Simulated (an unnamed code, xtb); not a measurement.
One start relaxed at several levels (xtb for GFN2-xTB, else the unnamed code in def2-TZVP with def2 ECPs; the unnamed code runs restricted): SbF5 (intended: SMILES [F][Sb]([F])([F])([F])[F]), all coordinates scaled by 1.25.

```xyz
6

Sb     0.0004     0.0017     0.0029
F      1.2848     1.9605    -0.3185
F     -1.2883    -1.9544     0.3375
F     -1.6939     1.2937     1.0659
F     -0.0810    -0.3415    -2.3498
F      1.7780    -0.9601     1.2621
```
Charge 0, spin multiplicity 1.

Bonds are judged by distance (1.2 times the sum of covalent radii, 1.32 for bridging hydrogen, 1.5 where pieces are held stiffly; atoms across a flat four-ring of two O, N, S or halogen bridges, and doubly bridged s-block atoms, are not joined).

```
level         first stationary point  lowering from it (kcal/mol)  final structure  point group  F–Sb bonds (Å)  lowest mode (cm⁻¹)  rough cost (core-s, shared machine)
------------  ----------------------  ---------------------------  ---------------  -----------  --------------  ------------------  -----------------------------------
GFN2-xTB                     minimum                          0.0       same bonds          D3h  1.894 to 1.905                  22                                    -
PBE                          minimum                          0.0       same bonds          D3h  1.882 to 1.891                  88                                  200
B3LYP (VWN5)                 minimum                          0.0       same bonds          D3h  1.864 to 1.874                  94                                  300
```
